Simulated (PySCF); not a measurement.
Isomers C10H10O:

A. 3-methyl-1-indanone (C[C@H]1CC(=O)c2ccccc21)
B. `C=C/C=C/C(=C)c1ccco1`
C. SMILES C#Cc1ccc(OC)c(C)c1
D. `C=Cc1cccc(C(C)=O)c1`

Spectrum 1. $^{1}$H NMR (300 MHz, computed): δ 7.71 (d, 1H), 7.70 (s, 1H), 6.69 (d, 1H), 4.00 (s, 3H), 2.66 (s, 1H), 2.34 (s, 3H). $^{13}$C{$^{1}$H} NMR (computed): δ 165.0 (C), 141.0 (CH), 138.4 (CH), 133.1 (C), 118.3 (C), 111.8 (CH), 89.4 (C), 84.8 (CH), 56.0 (CH3), 20.1 (CH3).

Spectrum 2. $^{1}$H NMR (300 MHz, computed): δ 8.40 (s, 1H), 8.24 (d, 1H), 7.90 (d, 1H), 7.71 (m, 1H), 7.00 (m, 1H), 6.32 (m, 1H), 5.71 (m, 1H), 2.64 (s, 3H). $^{13}$C{$^{1}$H} NMR (computed): δ 200.2 (C), 144.6 (CH), 142.2 (C), 140.5 (C), 137.4 (CH), 134.0 (CH), 133.4 (CH), 132.5 (CH), 119.7 (CH2), 28.8 (CH3).

Spectrum 3. $^{1}$H NMR (300 MHz, computed): δ 8.22 (d, 1H), 7.85 (m, 1H), 7.79 (m, 1H), 7.70 (m, 1H), 3.40 (m, 1H), 2.98 (m, 1H), 2.19 (m, 1H), 1.29 (d, 3H). $^{13}$C{$^{1}$H} NMR (computed): δ 208.9 (C), 167.3 (C), 141.6 (C), 139.8 (CH), 132.4 (CH), 131.2 (CH), 130.6 (CH), 48.3 (CH2), 36.0 (CH), 25.8 (CH3).

Spectrum 4. $^{1}$H NMR (300 MHz, computed): δ 7.54 (m, 1H), 6.99 (m, 1H), 6.75 (m, 1H), 6.73 (m, 1H), 6.72 (m, 1H), 6.62 (d, 1H), 5.94 (br s, 1H), 5.60 (m, 1H), 5.55 (m, 1H), 5.51 (br s, 1H). $^{13}$C{$^{1}$H} NMR (computed): δ 158.6 (C), 146.8 (CH), 145.8 (CH), 144.2 (C), 141.6 (CH), 140.6 (CH), 126.1 (CH2), 122.5 (CH2), 118.1 (CH), 117.1 (CH).

- σ from GIAO-PBE0/pcSseg-1
- geometry: GFN2-xTB
- run in PySCF
- one averaged value for each set of equivalent atoms, relativity neglected, no solvent, one conformer

δ = σ(ref) − σ, references computed at the same level: $^{1}$H (σ = 31.72 ppm), $^{13}$C (σ = 186.93 ppm) vs TMS. Where no couplings were computed, multiplicities follow the n + 1 count of equivalent neighbours, and m marks all less simple cases (inequivalent or close neighbours, rings, F or P nearby). Shifts are as computed. Against solution values, carbons near 30 ppm lie about +3 ppm off and those near 130 ppm about +5 ppm. Of 1211 compounds with measured shifts, 218 miss one by over three times the rms of a fit or turn the order of signals round; such compounds aren't used in these exercises.

Problem. Match each spectrum to its structure.

Solution. 1–C, 2–D, 3–A, 4–B.

- Spectrum 1 (C): 10 $^{13}$C signals; δC 165.0 is an aromatic carbon bearing oxygen; δC 138.4 is an aromatic CH.
- Spectrum 2 (D): 10 $^{13}$C signals; δC 200.2 is a ketone carbonyl carbon; δC 144.6 is an alkene CH.
- Spectrum 3 (A): 10 $^{13}$C signals; δC 208.9 is a ketone carbonyl carbon; δC 139.8 is an aromatic CH.
- Spectrum 4 (B): 10 $^{13}$C signals; δC 145.8 is an alkene CH; δC 144.2 is a fully substituted alkene carbon.

Time and hardware: 4 timed runs behind this (PBE0/pcSseg-1 NMR shielding; inputs of 21 atoms) took 35 s to 2.9 min of wall time each, on one thread of AMD EPYC 9R45 or Arm Neoverse N1 (where recorded). Some hosts were shared with other jobs.
